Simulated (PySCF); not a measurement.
All values below come from PBE0-D3(BJ)/def2-TZVP run with PySCF 2.14.0. All species are isolated molecules in the gas phase. One relaxed conformer stands for a flexible species; it need not be the lowest. 

Reference species (SMILES): `C1[C@H]([C@@H]1C)C` (neutral, multiplicity 1).

The HOMO–LUMO gap is 9.14 eV.

Changed species: `CC/C=C/C` (C–C–C–C torsion 119°).

Q: What does the change do to the HOMO–LUMO gap?

A: the HOMO–LUMO gap drops by 1.57 eV, to 7.57 eV.
